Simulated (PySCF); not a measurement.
Intended: ClHg, doublet, geometry from GFN2-xTB (such geometries of metal compounds can be far from the true shape) (the spin is typed, not shown lowest) (core potentials on Hg), SCAN/def2-SV(P) run with PySCF.

Here is a job for PySCF.
```python
from pyscf import gto, scf, dft

mol = gto.Mole()
mol.atom = '''
    Hg   -0.000000   -0.000000   -0.460009
    Cl    0.000000    0.000000    2.164750
'''
mol.basis = 'def2-sv(p)'
mol.ecp = {'Hg': 'def2-sv(p)'}
mol.charge = 0
mol.spin = 1
mol.verbose = 4
mol.build()

mf = dft.UKS(mol)
mf.xc = 'scan'
mf.max_cycles = 200
mf.conv_tol = 1e-2
mf.kernel()
```

The log (banner, timings and long lists left out):

```
PySCF version 2.14.0

[INPUT] verbose = 4
[INPUT] num. atoms = 2
[INPUT] num. electrons = 37
[INPUT] charge = 0
[INPUT] spin (= nelec alpha-beta = 2S) = 1
[INPUT] symmetry False subgroup None
[INPUT] Mole.unit = angstrom
[INPUT] Symbol           X                Y                Z      unit          X                Y                Z       unit  Magmom
[INPUT]  1 Hg     0.000000000000   0.000000000000  -0.460009000000 AA    0.000000000000   0.000000000000  -0.869291024835 Bohr   0.0
[INPUT]  2 Cl     0.000000000000   0.000000000000   2.164750000000 AA    0.000000000000   0.000000000000   4.090784628152 Bohr   0.0

nuclear repulsion = 68.5473415703308
number of shells = 19
number of NR pGTOs = 86
number of NR cGTOs = 43
basis = def2-sv(p)
ecp = {'Hg': 'def2-sv(p)'}

******** <class 'pyscf.dft.uks.UKS'> ********
method = UKS
initial guess = minao
damping factor = 0
level_shift factor = 0
DIIS = <class 'pyscf.scf.diis.CDIIS'>
diis_start_cycle = 1
diis_space = 8
diis_damp = 0
SCF conv_tol = 0.01
SCF conv_tol_grad = None
SCF max_cycles = 50
direct_scf = True
direct_scf_tol = 1e-13
number electrons alpha = 19  beta = 18
XC library pyscf.dft.libxc version 7.1.2
    S. Lehtola, C. Steigemann, M. J. T. Oliveira, and M. A. L. Marques,  SoftwareX 7, 1–5 (2018)
XC functionals = scan
    J. Sun, A. Ruzsinszky, and J. P. Perdew,  Phys. Rev. Lett. 115, 036402 (2015)
    J. Sun, A. Ruzsinszky, and J. P. Perdew,  Phys. Rev. Lett. 115, 036402 (2015)
radial grids:
    Treutler-Ahlrichs [JCP 102, 346 (1995); DOI:10.1063/1.469408] (M4) radial grids

becke partition: Becke, JCP 88, 2547 (1988); DOI:10.1063/1.454033
pruning grids: <function nwchem_prune>
grids dens level: 3
symmetrized grids: False
atomic radii adjust function: <function treutler_atomic_radii_adjust>
small_rho_cutoff = 0
<class 'pyscf.dft.uks.UKS'> does not have attributes  max_cycles
Set gradient conv threshold to 0.1
tot grids = 42624
init E= -601.950228961166

cycle= 1 E= -612.703635527993  delta_E= -10.8  |g|= 1.26  |ddm|= 11.1
cycle= 2 E= -607.562842251853  delta_E= 5.14  |g|= 3.51  |ddm|= 5.46
cycle= 3 E= -613.538122925341  delta_E= -5.98  |g|= 0.293  |ddm|= 3.36
cycle= 4 E= -613.512958811997  delta_E= 0.0252  |g|= 0.353  |ddm|= 1.29
cycle= 5 E= -613.610651036973  delta_E= -0.0977  |g|= 0.0257  |ddm|= 0.693
cycle= 6 E= -613.611070757118  delta_E= -0.00042  |g|= 0.0234  |ddm|= 0.119
Extra cycle  E= -613.610385386901  delta_E= 0.000685  |g|= 0.0369  |ddm|= 0.119
converged SCF energy = -613.610385386901  <S^2> = 0.75518246  2S+1 = 2.0051758
```

Problem. Find the mistake and give the fix.

Solution. mf.max_cycles is no attribute (max_cycle is), and conv_tol is loose. The run ends without an error, but with the wrong result: -613.61039 Eh against -613.61152 Eh for the correct input (0.71 kcal/mol). Mend: drop both lines.
```diff
 mf.xc = 'scan'
-mf.max_cycles = 200
-mf.conv_tol = 1e-2
 mf.kernel()
```
